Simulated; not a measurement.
Values are calculated unless marked as measured or tabulated.
All-electron atom: Am LXXXIX in [He] 2s2 2p3. Code: a radial shooting solver on a logarithmic mesh with Libxc functionals. Model: scalar-relativistic Kohn-Sham, PBE, spin-polarised, spherical densities, finite nucleus; open shells are filled with parallel spins first (spin-orbit coupling, left out, can overturn this in heavy ions); Fermi nuclear charge, rms radius 5.9048 fm.

Unscreened Slater integrals over Kohn-Sham orbitals (cm^-1). They are taken over the spin-up orbitals.

| integral | value |
|---|---|
| F0(2p,2p) | 4030100 |
| F2(2p,2p) | 1896600 |
| F0(2p,2s) | 3841800 |
| G1(2p,2s) | 2234700 |
| F0(2p,1s) | 5516900 |
| G1(2p,1s) | 1054000 |
| F0(2s,2s) | 3735000 |
| F0(2s,1s) | 5358700 |
| G0(2s,1s) | 594550 |
| F0(1s,1s) | 1.6271e+07 |

Derived for the open shells (J is the average intra-shell exchange parameter used in DFT+U). 2p: J = F2/5 = 379300 cm^-1.

Time and hardware: the run behind this took 0.08 s of wall time on one thread (processor not recorded).
